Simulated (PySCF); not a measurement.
B3LYP has the VWN-RPA correlation part, as in Gaussian. Delta-SCF ions had no search for a lower state. Excitations are Tamm–Dancoff values on a coarser integration grid. The basis has no diffuse functions, so Rydberg states are missing or too high.

# Ge8F8 cube `[F][Ge]12[Ge]3([F])[Ge]4([F])[Ge]1([F])[Ge]1([F])[Ge]2([F])[Ge]3([F])[Ge]41[F]` (charge 0, multiplicity 1)

These are B3LYP-D3(BJ)/def2-SVP // PBE-D3(BJ)/def2-SVP (PySCF) values and carry that method's errors.

* **HOMO**: -7.12 eV
* **dipole moment**: 0.13 D
* **LUMO**: -4.29 eV
* **HOMO–LUMO gap**: 2.83 eV
* **S1 excitation (TDA)**: 2.02 eV
* **S1 oscillator strength**: 0.000
* **T1 excitation (TDA)**: 1.83 eV
* **S1–T1 gap (TDA)**: 0.19 eV
* **vertical ionisation energy (Delta-SCF)**: 8.68 eV
* **vertical electron affinity (Delta-SCF)**: 2.77 eV
* **adiabatic electron affinity (no zero-point term)**: 3.93 eV
* **electron reorganisation energy (four-point)**: 167.6 kJ/mol
* **total energy**: -17412.7870 Ha
* **cost**: roughly 100 core-minutes

Bond lengths (Å): F1–Ge2 1.785, Ge2–Ge3 2.665, Ge2–Ge7 2.660, Ge2–Ge11 2.667, Ge3–F4 1.772, Ge3–Ge5 2.711, Ge3–Ge13 2.713, Ge5–F6 1.773, Ge5–Ge7 2.710, Ge5–Ge15 2.663, Ge7–F8 1.772, Ge7–Ge9 2.709, Ge9–F10 1.772, Ge9–Ge11 2.712, Ge9–Ge15 2.662, Ge11–F12 1.773, Ge11–Ge13 2.714, Ge13–F14 1.772, Ge13–Ge15 2.665, Ge15–F16 1.785. Angles (°): F1–Ge2–Ge3 137.2, F1–Ge2–Ge7 136.2, F1–Ge2–Ge11 137.4, Ge3–Ge2–Ge7 72.3, Ge3–Ge2–Ge11 72.8, Ge7–Ge2–Ge11 72.5, Ge2–Ge3–F4 125.3, Ge2–Ge3–Ge5 108.4, Ge2–Ge3–Ge13 108.0, F4–Ge3–Ge5 115.2, F4–Ge3–Ge13 116.0, Ge5–Ge3–Ge13 71.2, Ge3–Ge5–F6 116.1, Ge3–Ge5–Ge7 70.8, Ge3–Ge5–Ge15 108.1, F6–Ge5–Ge7 115.2, F6–Ge5–Ge15 125.4, Ge7–Ge5–Ge15 108.3, Ge2–Ge7–Ge5 108.6, Ge2–Ge7–F8 125.4, Ge2–Ge7–Ge9 108.4, Ge5–Ge7–F8 115.4, Ge5–Ge7–Ge9 71.0, F8–Ge7–Ge9 115.2, Ge7–Ge9–F10 114.8, Ge7–Ge9–Ge11 71.0, Ge7–Ge9–Ge15 108.3, F10–Ge9–Ge11 116.1, F10–Ge9–Ge15 125.4, Ge11–Ge9–Ge15 108.3, Ge2–Ge11–Ge9 108.1, Ge2–Ge11–F12 125.2, Ge2–Ge11–Ge13 107.9, Ge9–Ge11–F12 115.5, Ge9–Ge11–Ge13 71.0, F12–Ge11–Ge13 116.3, Ge3–Ge13–Ge11 71.3, Ge3–Ge13–F14 115.5, Ge3–Ge13–Ge15 108.0, Ge11–Ge13–F14 115.9, Ge11–Ge13–Ge15 108.2, F14–Ge13–Ge15 125.3, Ge5–Ge15–Ge9 72.4, Ge5–Ge15–Ge13 72.7, Ge5–Ge15–F16 136.7, Ge9–Ge15–Ge13 72.5, Ge9–Ge15–F16 136.6, Ge13–Ge15–F16 137.5.
Charge 0, spin multiplicity 1.
